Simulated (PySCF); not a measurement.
## Spinor energies of Mt⁸¹⁺ (meitnerium, charge +81)

Start: [Ar] 3d10. Calculated with PySCF 2.14 in an uncontracted even-tempered set (14 s from 34 bohr⁻², ratio 2.8; 13 p from 44 bohr⁻², ratio 2.8; 8 d from 44 bohr⁻², ratio 2.8; 3 f from 150 bohr⁻², ratio 3): generalised Hartree-Fock with the X2C-1e Hamiltonian and a Gaussian nucleus; one run each with spin-orbit coupling (SO) switched off, then screened by Boettger's factors.

```
spinor shell  electrons  ε, spin-free (eV)  ε, screened SO (eV)  weight of nominal j (screened SO)  rms radius, screened SO (bohr)
       1s1/2          2          -184895.4            -184658.8                              1.000                          0.0114
       2s1/2          2           -42124.6             -42053.4                              1.000                          0.0466
       2p1/2          2           -33852.3             -41032.9                              1.000                          0.0382
       2p3/2          4           -33852.3             -31714.9                              1.000                          0.0502
       3s1/2          2           -15383.1             -15363.8                              1.000                           0.119
       3p1/2          2           -13099.1             -14907.7                              1.000                           0.111
       3p3/2          4           -13099.1             -12536.0                              1.000                           0.134
       3d3/2          4           -11640.6             -11897.8                              1.000                           0.114
       3d5/2          6           -11640.6             -11468.7                              1.000                           0.119
```

```
   quantity     spin-free   screened SO
E (hartree)  -36692.29856  -36973.39574
        M_J             0             0
       ⟨J²⟩         0.000         0.000
       ⟨L²⟩         0.000         0.404
       ⟨S²⟩         0.000         0.404
```

Breit and QED terms are absent; they matter most for the inner s and p1/2 levels.

Densities and radii are taken from the X2C orbitals without a picture-change correction, which distorts them close to the nucleus.

Without spin-orbit coupling the j labels of p, d and f shells carry no meaning; the spin-free column gives the mean over the occupied spinors of each nl shell.
